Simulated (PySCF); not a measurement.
# Structure from NMR data

The spectra below were simulated for a compound C5H10FNSi2.

$^{1}$H NMR (600 MHz, computed): δ 7.77 (d, 1H), 7.62 (m, 1H), 7.18 (d, 1H), 6.92 (m, 1H), 5.33 (m, 1H), 4.83 (m, 1H), 4.71 (m, 1H), 4.48 (m, 1H), 4.17 (m, 1H), 4.10 (m, 1H).

$^{13}$C{$^{1}$H} NMR (computed): δ 160.9 (CH), 152.5 (CH2), 145.2 (CH), 92.8 (CH), 67.7 (CH).

Computed data (PySCF 2.14.0 with density-fitted response routines): shieldings: GIAO PBE0/pcSseg-1, GFN2-xTB structure. No relativistic terms, gas phase, one computed conformer.

δ = σ(ref) − σ, references computed at the same level: $^{1}$H and $^{13}$C vs TMS.

Problem. Which candidate is it?
A. N#C[C@@]1(F)CCC[SiH2][SiH2]1
B. C=N[C@@H]1[SiH2]C=C[SiH2][C@@H]1F
C. C[SiH2][C@@H]([SiH3])/C(C#N)=C\F
D. C[C@H]([SiH3])[SiH2]/C(C#N)=C\F
E. CC#C/C=C/N([SiH3])[SiH2]F

Solution. B. 

- The formula gives 3 degrees of unsaturation (1 ring in the answer).
- 5 carbon signals for 5 carbons: no two carbons are equivalent.
- Carbon types of the structure: 4 × CH, 1 × CH2, leaving 4 H on heteroatoms.
- δC 160.9, 145.2: alkene CH; an sp2 carbon of a C=C bond.
- δC 152.5: C=N carbon.
- δC 92.8: sp3 CH bonded to F and Si; deshielded by the electronegative neighbour.
- δC 67.7: sp3 CH bonded to N and Si; pulled downfield by the heteroatom.
- δH 7.62, 6.92: hydrogen on an alkene CH; olefinic region.

The others: C[C@H]([SiH3])[SiH2]/C(C#N)=C\F would give 6 signals for carbon-bound and other non-exchanging H, not 10; C[SiH2][C@@H]([SiH3])/C(C#N)=C\F would give 6 signals for carbon-bound and other non-exchanging H, not 10; CC#C/C=C/N([SiH3])[SiH2]F would give 5 signals for carbon-bound and other non-exchanging H, not 10; N#C[C@@]1(F)CCC[SiH2][SiH2]1 has carbons computed at 124.9, 81.2, 42.4, 22.2, 10.3, with a different DEPT pattern.

Splittings by $^{19}$F in the carbon and heteronuclear signals aren't shown, as no couplings were computed. Shifts are as computed. Against solution values, carbons near 30 ppm lie about +3 ppm off and those near 130 ppm about +5 ppm. Of 1309 compounds with measured shifts, 239 miss one by over three times the rms of a fit or turn the order of signals round; such compounds aren't used in these exercises. No couplings were computed; multiplicities are counted from neighbouring protons, with m where these are inequivalent, close in shift, in a saturated or five-membered ring or joined by F or P, and br s for small geminal =CH2 splittings.

Cost: 5 timed runs behind this (PBE0/pcSseg-1 NMR shielding; inputs of 19 atoms) took 28 s to 2.2 min of wall time each (median 50 s), on one thread of various AMD EPYC, Arm Neoverse and Intel Xeon processors. The hosts were shared, so the times are rough.
